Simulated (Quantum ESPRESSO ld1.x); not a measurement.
ld1.x (Quantum ESPRESSO 7.5) input

```
 &input
    zed=103.0,
    iswitch=1,
    rel=1,
    lsd=1,
    dft='PW',
    config='[Ar] 3d3',
    verbosity='high',
    prefix='ld1',
    max_out_wfc=37,
    file_charge='ld1.rho',
 /
```

Command: `OMP_NUM_THREADS=1 ld1.x < ld1.in > ld1.out`

It prints (banner and zero overlaps left out):

```
     Program LD1 v.7.5 starts

     --------------------------- All-electron run ----------------------------

     scalar relativistic calculation

     atomic number is103.00
     dft =PW   lsd =1 sic =0 latt =0  beta=0.20 tr2=1.0E-14
     Exchange-correlation= PW
                           (   1   4   0   0   0   0   0)
     mesh =2155 r(mesh) =  99.21319 a.u. xmin = -8.00 dx = 0.00800
     1 Ry =  13.60569312 eV, c = 137.03599908

     n l     nl                  e(Ry)          e(Ha)          e(eV)
     1 0     1S 1( 1.00)  -11869.638614361   -5934.819307181-161494.6604678
     2 0     2S 1( 1.00)   -2739.724908561   -1369.862454281 -37275.8563473
     2 1     2P 1( 3.00)   -2272.770193784   -1136.385096892 -30922.6137957
     3 0     3S 1( 1.00)   -1049.953445510    -524.976722755 -14285.3443730
     3 1     3P 1( 3.00)    -918.816419519    -459.408209760 -12501.1342403
     3 2     3D 1( 3.00)    -839.009818365    -419.504909183 -11415.3101159
     1 0     1S 2( 1.00)  -11869.588446606   -5934.794223303-161493.9779008
     2 0     2S 2( 1.00)   -2738.151609409   -1369.075804705 -37254.4505219
     2 1     2P 2( 3.00)   -2271.305859735   -1135.652929867 -30902.6905160
     3 0     3S 2( 1.00)   -1047.777594174    -523.888797087 -14255.7404075
     3 1     3P 2( 3.00)    -916.773962639    -458.386981319 -12473.3451988
     3 2     3D 2( 0.00)    -836.503701807    -418.251850904 -11381.2126630

     final scf error:  5.5E-15 reached in  19 iterations

     Etot =  -58379.527961 Ry,  -29189.763981 Ha, -794293.942104 eV
     Total magnetization:    3.00 Bohr mag.

     Ekin =   76773.883800 Ry,   38386.941900 Ha, 1044561.902844 eV
     Encl = -140174.585426 Ry,  -70087.292713 Ha,-1907172.392946 eV
     Eh   =    5600.030945 Ry,    2800.015473 Ha,   76192.302522 eV
     Exc  =    -578.857281 Ry,    -289.428640 Ha,   -7875.754524 eV
```

Run on one thread of a shared host, so times are rough (Intel(R) Xeon(R) Processor @ 2.60GHz): 0.67 s of CPU time, 0.71 s wall, 19 iterations on 2155 mesh points.
